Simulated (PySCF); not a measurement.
Compound: C8H8ClP.
Atom-mapped SMILES: `[Cl:1][c:2]1[cH:3][c:4]([CH:5]2[CH2:6][CH2:7]2)[cH:8][cH:9][p:10]1`

Geometry (PBE0-D3(BJ)/def2-SVP, Å), atoms numbered from 1 in this order:
```xyz
18
C8H8ClP angstrom
Cl     1.657   -0.800    0.513
C      0.895    0.382   -0.516
C     -0.471    0.254   -0.723
C     -1.226    1.125   -1.522
C     -2.686    0.921   -1.698
C     -3.284   -0.462   -1.787
C     -3.550    0.378   -0.586
C     -0.612    2.204   -2.171
C      0.743    2.496   -2.085
P      1.939    1.618   -1.185
H     -0.971   -0.582   -0.224
H     -3.155    1.679   -2.333
H     -4.088   -0.620   -2.510
H     -2.598   -1.308   -1.688
H     -3.052    0.119    0.352
H     -4.543    0.817   -0.459
H     -1.247    2.854   -2.783
H      1.111    3.367   -2.638
```

NICS is the negative of the GIAO shielding at a point without a nucleus: at the ring centre (0) and 1 Å above and below it (1); zz is the component along the ring normal. Level: GIAO PBE0/pcSseg-1 (PySCF, non-relativistic, gas phase) on the PBE0-D3(BJ)/def2-SVP geometry, one conformer.

Ring bond lengths (Å), with Mayer bond orders in brackets: C2–C3 1.388 (1.39), C3–C4 1.403 (1.38), C4–C8 1.401 (1.39), C8–C9 1.389 (1.47), C9–P10 1.736 (1.30), P10–C2 1.751 (1.21); C5–C6 1.509 (0.93), C6–C7 1.490 (0.97), C7–C5 1.509 (0.93).

**Question.** What do the NICS probes read (ppm)?

**Answer.** 
```json
{"ring": "C2–C3–C4–C8–C9–P10", "type": "6-membered ring with P; formal bonds all aromatic", "NICS(0)": "-7.6", "NICS(1), two faces": "-9.9 / -9.9", "NICS(1)zz, two faces": "-23.3 / -23.3", "rms pucker (Å)": "0.00", "centre to ring atoms, mean (Å)": "1.50"}
{"ring": "C5–C6–C7", "type": "3-membered carbocycle; formal bonds all single", "NICS(0)": "-42.4", "NICS(1), two faces": "-7.5 / -7.9", "NICS(1)zz, two faces": "-24.5 / -23.9", "rms pucker (Å)": "0.00", "centre to ring atoms, mean (Å)": "0.87"}
```

**Question.** What do they say, and how far can they be read as aromaticity?

**Answer.** 
- C2–C3–C4–C8–C9–P10: mean NICS(1)zz -23.3 ppm, shielded.
- C5–C6–C7: mean NICS(1)zz -24.2 ppm, shielded. C5, C6, C7 have four or more neighbours, so the value isn't read as a sign of a π ring current. NICS(0) lies 35 ppm below the mean NICS(1).

**Question.** And the bond-length index? HOMA takes Krygowski's 1993 parameters.

**Answer.** 
- C2–C3–C4–C8–C9–P10: HOMA 0.90; the largest term is that of P10–C2, α(R − Ropt)² = 0.34.

**Question.** What is the mean of the two in-plane components of NICS at the second NICS(1) probe listed for ring C5–C6–C7, 1 Å off the ring?

**Answer.** The isotropic value is a third of the trace: (3 × -7.9 − (-23.9))/2 = 0.1 ppm.

**Question.** List the ring angles and the Hirshfeld charges of the ring atoms.

**Answer.** 
- C2–C3–C4–C8–C9–P10: C2 126.5° (-0.041 e), C3 123.9° (-0.058 e), C4 120.4° (+0.020 e), C8 124.1° (-0.048 e), C9 126.8° (-0.102 e), P10 98.3° (+0.071 e); sum 720.0° against 720° for a flat convex ring.
- C5–C6–C7: C5 59.1° (-0.039 e), C6 60.4° (-0.082 e), C7 60.4° (-0.082 e); sum 180.0° against 180° for a flat convex ring.

**Question.** How do the values depend on the level or the medium?

**Answer.** 
| level | NICS(0), C2–C3–C4–C8–C9–P10 | mean NICS(1)zz, C2–C3–C4–C8–C9–P10 | NICS(0), C5–C6–C7 | mean NICS(1)zz, C5–C6–C7 |
| --- | --- | --- | --- | --- |
| PBE0/pcSseg-1, gas | -7.6 | -23.3 | -42.4 | -24.2 |
| wB97X-D/pcSseg-1, gas | -7.6 | -23.7 | -42.4 | -24.3 |
| PBE0/pcSseg-1, IEF-PCM acetonitrile | -7.5 | -23.3 | -42.9 | -24.3 |
| PBE0/pcSseg-1, IEF-PCM cyclohexane | -7.5 | -23.3 | -42.6 | -24.2 |

The geometry is the same throughout; the continuum's cavity takes Bondi-type radii × 1.2.

Time: 89 s of wall time (with the writing of density and orbital grids); peak memory 1.1 GiB. Hardware: Intel Xeon Platinum 8488C, one thread, shared host. This is the whole shielding run at PBE0/pcSseg-1, SCF included.
